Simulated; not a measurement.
Program: an electronic-structure code.

Input:

```yaml
crystal:
  periodic: [false, false, false]
  atoms:
    - { symbol: Ge, position_ang: [0.401874, 0.013148, 0.0451] }
    - { symbol: C, position_ang: [0.932254, -0.014871, 1.937648] }
    - { symbol: H, position_ang: [0.047352, -0.12867, 2.581277] }
    - { symbol: H, position_ang: [1.616626, -0.854542, 2.129671] }
    - { symbol: H, position_ang: [1.442687, 0.922368, 2.204721] }
    - { symbol: H, position_ang: [1.645502, 0.163191, -0.858227] }
    - { symbol: H, position_ang: [-0.550808, 1.197389, -0.229069] }
    - { symbol: H, position_ang: [-0.322986, -1.298013, -0.329921] }
basis:
  gaussian: { orbitals: def2-SVP }
hamiltonian:
  xc: b3lyp
  dispersion: d4
neb:
  order_check: false
  images: 7
  f_tol: 0.05
  max_iterations: 8
  final_atoms:
    - { symbol: Ge, position_ang: [0.10028985, -0.00225982, -0.9792843] }
    - { symbol: C, position_ang: [1.3259682, 0.01731833, 1.81861493] }
    - { symbol: H, position_ang: [0.25370222, -0.18199132, 1.94068565] }
    - { symbol: H, position_ang: [1.90926028, -0.79986956, 2.26421991] }
    - { symbol: H, position_ang: [1.58236179, 0.97829004, 2.28456428] }
    - { symbol: H, position_ang: [1.61675732, 0.07679025, 0.7464218] }
    - { symbol: H, position_ang: [-0.82427401, 1.09923252, -0.27426606] }
    - { symbol: H, position_ang: [-0.75156465, -1.18751044, -0.31975621] }
  initial_path: idpp
  relax_end_points: true
```

Launched with:

```bash
$ dft run input.yaml --threads 1 --pin off --max-ram 2048MiB --backend cpu --events-out ev --progress --plain --runs-dir out
```

What does the program answer?

The input was rejected before any iteration.

```
Error: invalid value for `basis.gaussian`: such a run doesn't read neb.relax_end_points; remove what it names
```

The B3LYP-D4/def2-SVP path search behind this (8 atoms in its input) lasted 0.03 s of wall time on one thread of Arm Neoverse V1. The host was shared, and the program was a development build.
